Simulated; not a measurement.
Coulomb parameter of the 5f shell of the berkelium ion Bk2+ in the model configuration [Rn] 5f8 7s1, as a second difference U = [E(n + 0.5) + E(n - 0.5) - 2 E(n)] / (0.5)^2 with all orbitals relaxed. "Bare": the charge of the atom changes with n. "Screened": the 7s shell takes up the change at fixed total charge, which measures U(5f,5f) + U(7s,7s) - 2 U(5f,7s). Calculated with a radial shooting solver on a logarithmic mesh with Libxc functionals: scalar-relativistic Kohn-Sham, PBE, spin-unpolarised, spherical densities, finite nucleus; Fermi nuclear charge, rms radius 5.82 fm (estimated from 0.836 A^(1/3) + 0.57 fm).

\begin{tabular}{lrr}
case & configuration & E - E(n) (eV) \\ \hline
start & [Rn] 5f8 7s1 & 0.000 \\
bare +0.5 & [Rn] 5f8.5 7s1 & -9.926 \\
bare -0.5 & [Rn] 5f7.5 7s1 & 13.455 \\
screened +0.5 & [Rn] 5f8.5 7s0.5 & -2.696 \\
screened -0.5 & [Rn] 5f7.5 7s1.5 & 3.754 \\
\end{tabular}

U(bare) = 14.118 eV, U(screened by 7s) = 4.232 eV, against the Slater integral F0(5f,5f) = 21.267 eV with frozen orbitals.

Timing: 5 timed runs behind this took 0.19 s of wall time each, on one thread (processor not recorded).
